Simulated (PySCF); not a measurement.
Intended: ammonia borane (H6BN), singlet, geometry from GFN2-xTB, PySCF with B3LYP/6-31G*, TDA.

Here is a job for PySCF.
```python
from pyscf import gto, scf, dft, tdscf

mol = gto.Mole()
mol.atom = '''
    B    -0.914349    0.116302   -0.019613
    N     0.730432   -0.092908    0.015668
    H    -1.313250   -0.629615   -0.857508
    H    -1.084705    1.262016   -0.295112
    H    -1.295271   -0.162636    1.073398
    H     0.928143   -1.058829    0.247430
    H     1.119424    0.524376    0.718129
    H     1.104377    0.133537   -0.897947
'''
mol.basis = '6-31g*'
mol.charge = 0
mol.spin = 0
mol.verbose = 4
mol.build()

mf = dft.RKS(mol)
mf.xc = 'b3lyp'
mf.kernel()
td = mf.TDA()
td.nstates = 5
td.analyze()
td.kernel()
```

Output, abridged:

```
SCF conv_tol_grad = None
SCF max_cycles = 50
direct_scf = True
direct_scf_tol = 1e-13
XC library pyscf.dft.libxc version 7.1.2
    S. Lehtola, C. Steigemann, M. J. T. Oliveira, and M. A. L. Marques,  SoftwareX 7, 1–5 (2018)
XC functionals = b3lyp
    P. J. Stephens, F. J. Devlin, C. F. Chabalowski, and M. J. Frisch,  J. Phys. Chem. 98, 11623 (1994)
radial grids:
    Treutler-Ahlrichs [JCP 102, 346 (1995); DOI:10.1063/1.469408] (M4) radial grids

becke partition: Becke, JCP 88, 2547 (1988); DOI:10.1063/1.454033
pruning grids: <function nwchem_prune>
grids dens level: 3
symmetrized grids: False
atomic radii adjust function: <function treutler_atomic_radii_adjust>
small_rho_cutoff = 0
Set gradient conv threshold to 3.16228e-05
Initial guess from minao.
tot grids = 86800
init E= -83.0965925897173
  HOMO = -0.372876824691713  LUMO = 0.0125205125434946  gap/eV = 10.48720
cycle= 1 E= -83.1627231540465  delta_E= -0.0661  |g|= 0.366  |ddm|= 2.06
  HOMO = -0.194502999883174  LUMO = 0.0292032780982412  gap/eV = 6.08736
cycle= 2 E= -83.1828529838856  delta_E= -0.0201  |g|= 0.293  |ddm|= 0.75
  HOMO = -0.264487177637162  LUMO = 0.0246411342792654  gap/eV = 7.86758
cycle= 3 E= -83.209771635016  delta_E= -0.0269  |g|= 0.0395  |ddm|= 0.332
  HOMO = -0.268006748355498  LUMO = 0.0316395119556612  gap/eV = 8.15379
cycle= 4 E= -83.2100779798185  delta_E= -0.000306  |g|= 0.0203  |ddm|= 0.0445
  HOMO = -0.26739202220722  LUMO = 0.0313326277522679  gap/eV = 8.12871
cycle= 5 E= -83.2101674429755  delta_E= -8.95e-05  |g|= 0.00145  |ddm|= 0.0132
  HOMO = -0.267331375374363  LUMO = 0.0312697561091944  gap/eV = 8.12535
cycle= 6 E= -83.2101680322671  delta_E= -5.89e-07  |g|= 0.000149  |ddm|= 0.00154
  HOMO = -0.26733567161683  LUMO = 0.0312437445605305  gap/eV = 8.12476
cycle= 7 E= -83.2101680382273  delta_E= -5.96e-09  |g|= 2.41e-05  |ddm|= 0.000162
  HOMO = -0.267335155686798  LUMO = 0.0312445335109008  gap/eV = 8.12477
cycle= 8 E= -83.2101680383601  delta_E= -1.33e-10  |g|= 1.59e-06  |ddm|= 1.92e-05
  HOMO = -0.26733541180614  LUMO = 0.0312446380204014  gap/eV = 8.12478
Extra cycle  E= -83.2101680383608  delta_E= -7.67e-13  |g|= 1.42e-06  |ddm|= 2.66e-06
converged SCF energy = -83.2101680383608
Traceback (most recent call last):
  File "input.py", line 25, in <module>
  File "site-packages/pyscf/tdscf/rhf.py", line 416, in analyze
TypeError: unsupported operand type(s) for *: 'NoneType' and 'float'
```

Task: Find the mistake and give the fix.

Result: td.analyze() was called ahead of td.kernel(). The run stops with an error: `TypeError: unsupported operand type(s) for *: 'NoneType' and 'float'`. Mend: kernel first.
```diff
 td.nstates = 5
+td.kernel()
 td.analyze()
-td.kernel()
```
The mended run converges to -83.21017 Eh.
